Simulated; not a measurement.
Results of a calculation; reference values are marked as such.
Ionisation ladder of cadmium, from Cd44+ to Cd47+. Each ion is in the ground configuration listed by NIST, and IE = E(next ion) - E(this ion), with E = 0 for the bare nucleus. Code: a radial shooting solver on a logarithmic mesh with Libxc functionals. Model: scalar-relativistic Kohn-Sham, exchange-only LDA, spin-polarised, spherical densities, point nucleus; open shells are filled with parallel spins first (spin-orbit coupling, left out, can overturn this in heavy ions).

species  configuration  E (hartree)  IE, Delta-SCF (eV)  -e(HOMO) (eV)   HOMO  <r> HOMO (bohr)  IE, NIST (eV)       kind  error (eV)
Cd44+         [He] 2s2  -2895.50227              7408.5         7334.3     2s            0.124           7414  semi-emp.        -5.5
Cd45+         [He] 2s1  -2623.24443              7608.3         7532.9  2s up            0.123         7608.0     theory        +0.3
Cd46+             [He]  -2343.64589               31461          31160     1s           0.0302        31451.1     theory        +9.9
Cd47+              1s1  -1187.47710               32313          32008  1s up           0.0300        32341.6     theory       -28.7

Reference values: NIST Atomic Spectra Database (exp. = measured, semi-emp. = semi-empirical, theory = theoretical value adopted there). The ionisation energy per charge of the ion left behind rises most, in proportion, at Cd46+ ([He]), from 165.40 to 669.38 eV. Nuclear size, the Breit interaction and QED, all absent here, shift the 1s and 2s values of heavy ions.

Timing: 4 timed runs behind this needed 0.02 to 0.04 s of wall time each, on one thread (processor not recorded).
